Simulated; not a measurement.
Coupled-cluster diagnostics for InH2(CF3) (CH2F3In).

Geometry of the singlet (PBE0-D4/def2-SVP):

```tsv
atom	x (Å)	y (Å)	z (Å)
In1	-0.650	1.074	-0.197
H2	0.149	2.543	0.222
H3	-2.215	0.916	-0.899
C4	0.479	-0.811	0.169
F5	1.299	-0.740	1.231
F6	1.254	-1.106	-0.895
F7	-0.315	-1.876	0.370
```

In the def2 sets In takes a core potential; there is no spin–orbit coupling. Correlated methods freeze 8 core orbitals; core or outer-core shells of In are correlated, in sets that lack core-valence functions.

(1) Estimate the CCSD(T) correlation energy, the shares of MP2 and (T), T1 and the reference's ⟨S²⟩ for: charge 0, singlet, own geometry in def2-TZVPP; and the rough time on 4 threads of Arm Neoverse V2 on a shared host.

## Answers

(1) 
| state | basis | correlation (eV) | MP2 share (%) | (T) share (%) | T1 | ⟨S²⟩ (pure) | wall time |
| --- | --- | --- | --- | --- | --- | --- | --- |
| charge 0, singlet, own geometry | def2-TZVPP | -33.692 | 96.3 | 3.0 | 0.014 | 0.00 (0.00) | 90 s |
Customary marks for T1 are 0.02 (closed shells), 0.045 (open shells) and about 0.05 (3d metals). T1 stays under 0.02 throughout.
